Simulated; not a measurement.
All-electron atom: neutral zinc in [Ar] 3d10 4s2. Calculated with a radial shooting solver on a logarithmic mesh with Libxc functionals: scalar-relativistic Kohn-Sham, HCTH/407, spin-unpolarised, spherical densities, finite nucleus; Fermi nuclear charge, rms radius 3.9283 fm.

Normalised radial functions P(r) = r R(r), r in bohr:

| r | 2p |
|---|---|
| 0.00167 | 0.0027 |
| 0.002193 | 0.0044 |
| 0.002878 | 0.0073 |
| 0.003808 | 0.0123 |
| 0.004998 | 0.0204 |
| 0.006561 | 0.0337 |
| 0.008611 | 0.0554 |
| 0.01139 | 0.0917 |
| 0.01496 | 0.1482 |
| 0.01963 | 0.2360 |
| 0.02577 | 0.3686 |
| 0.03382 | 0.5608 |
| 0.04475 | 0.8336 |
| 0.05874 | 1.1712 |
| 0.0771 | 1.5543 |
| 0.1012 | 1.9176 |
| 0.1339 | 2.1589 |
| 0.1758 | 2.1467 |
| 0.2307 | 1.8350 |
| 0.3028 | 1.2955 |
| 0.3975 | 0.7199 |
| 0.5259 | 0.2868 |
| 0.6903 | 0.0795 |
| 0.906 | 0.0136 |
| 1.189 | 0.0013 |
| 1.574 | 0.0000 |
| 2.065 | 0.0000 |
| 2.711 | 0.0000 |
| 3.558 | 0.0000 |
| 4.671 | 0.0000 |
| 6.18 | 0.0000 |
| 8.112 | 0.0000 |

2p: eigenvalue -1006.7 eV, 0 radial nodes, <r> = 0.198 bohr, 90 % of the charge inside 0.324 bohr.

Time and hardware: the calculation behind this needed 0.13 s on one thread (processor not recorded).
